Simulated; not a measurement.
A made-up structure of CH2BClSi, closed shell:

Si1  (-1.422, -0.386, -1.023)
C2  (-0.240, 0.753, -0.414)
B3  (0.511, -0.161, 0.449)
Cl4  (0.227, -1.957, -0.091)
H5  (0.202, -0.004, 1.546)
H6  (1.186, -0.081, 1.425)
(Å)

It is relaxed with PBE-D4/def2-SVP and then PBE0-D4/def2-TZVP. Atoms count as bonded within 1.22 times the sum of their covalent radii (H–H: 0.88 Å). The end point is not checked to be a true minimum.

**Question.** Does its bonding change? (Judge from chemistry; the calculation decides.)

**Answer.** The calculation gives: Yes. Formed: H5–H6; broken: Si1–Cl4, B3–H5, B3–H6.

Where it ends: The first stage lowers the energy by 3.04 eV in 23 steps. It ends as a complex of CBClSi ([Si][C][B][Cl]) + H₂:
```tsv
atom	x (Å)	y (Å)	z (Å)
Si1	-1.8877	1.0530	-1.0744
C2	-0.7271	-0.1193	-0.8096
B3	0.2172	-1.0854	-0.6080
Cl4	1.3777	-2.2682	-0.3536
H5	0.5268	0.3411	2.0672
H6	0.9568	0.2426	2.6705
```

Labels in which every atom is bracketed show which atoms are joined, not bond orders.

For scale, one of the runs: PBE0-D4/def2-TZVP relaxation, 148 basis functions, launched by `dft run in.yaml --threads 2 --pin off --events-out ev --progress --plain --max-ram 4352MiB`. The run took about 22 s on 2 CPU threads of an Arm Neoverse V2 (shared host).
